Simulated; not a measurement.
The numbers below are computed, except where a source is named.
The holmium ion Ho40+, configuration [Ar] 3d9 (the NIST ground configuration). Level of theory: scalar-relativistic Kohn-Sham, XLYP, spin-polarised, spherical densities, finite nucleus; open shells are filled with parallel spins first (spin-orbit coupling, left out, can overturn this in heavy ions); Fermi nuclear charge, rms radius 5.2022 fm (a radial shooting solver on a logarithmic mesh with Libxc functionals).

Unscreened Slater integrals over Kohn-Sham orbitals (cm^-1). They are taken over the spin-up orbitals.

\begin{tabular}{lr}
integral & value \\ \hline
F0(3d,3d) & 996320 \\
F2(3d,3d) & 509940 \\
F4(3d,3d) & 328610 \\
F0(3d,3p) & 929330 \\
F2(3d,3p) & 447810 \\
G1(3d,3p) & 487740 \\
G3(3d,3p) & 322950 \\
F0(3d,3s) & 922640 \\
G2(3d,3s) & 374680 \\
F0(3p,3p) & 889870 \\
F2(3p,3p) & 447080 \\
F0(3p,3s) & 883230 \\
G1(3p,3s) & 576840 \\
F0(3s,3s) & 878610 \\
\end{tabular}

Derived for the open shells (J is the average intra-shell exchange parameter used in DFT+U). 3d: Racah B = F2/49 - 5 F4/441 = 6681 cm^-1, C = 35 F4/441 = 26080 cm^-1, C/B = 3.90, F4/F2 = 0.644, J = (F2 + F4)/14 = 59900 cm^-1.

Cost: the run behind this took 0.2 s on one thread (processor not recorded).
